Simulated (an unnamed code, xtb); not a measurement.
One start relaxed at several levels (xtb for GFN2-xTB, else the unnamed code in def2-TZVP; the unnamed code runs restricted): C2H11NSi2, drawn as C[Si](C)(N)[SiH3].

```xyz
16

N     -0.6564    -1.3909    -1.2692
C      1.3367    -0.8168     0.8833
Si     0.4576     1.7051    -1.1399
C     -1.5284     0.2029     1.1008
Si    -0.1276    -0.1675    -0.0756
H     -0.8700    -2.2623    -0.7346
H      0.1698    -1.6020    -1.8722
H      1.0475    -1.7467     1.4144
H      1.6622    -0.0549     1.6212
H      2.1696    -1.0338     0.1835
H      0.8922     2.7066    -0.1551
H     -0.6973     2.2192    -1.8906
H      1.5606     1.4124    -2.0668
H     -1.2000     0.9640     1.8381
H     -2.3971     0.5908     0.5303
H     -1.8195    -0.7261     1.6325
```
Charge 0, spin multiplicity 1.

Bonds are judged by distance (1.2 times the sum of covalent radii, 1.32 for bridging hydrogen, 1.5 where pieces are held stiffly; atoms across a flat four-ring of two O, N, S or halogen bridges, and doubly bridged s-block atoms, are not joined).

```csv
level,first stationary point,lowering from it (kcal/mol),final structure,point group,C–Si bonds (Å),N–Si bonds (Å),Si–Si bonds (Å),lowest mode (cm⁻¹),"rough cost (core-s, shared machine)"
GFN2-xTB,very flat minimum (lowest mode 3 cm⁻¹; its symmetry is not resolved),0.0,same bonds,C1,1.907 to 1.920,1.736,2.315,3,-
PBE,minimum,0.0,same bonds,C1,1.885 to 1.893,1.746,2.362,85,400
PBE0,minimum,0.0,same bonds,C1,1.873 to 1.880,1.729,2.353,88,800
```

GFN2-xTB: Another start of this set ends 29.9 kcal/mol lower at this level (C[SiH2]N[SiH2]C; C1).
PBE: Another start of this set ends 10.6 kcal/mol lower at this level (C[SiH2]N[SiH2]C; C1).
PBE0: Another start of this set ends 12.2 kcal/mol lower at this level (C[SiH2]N[SiH2]C; C1).
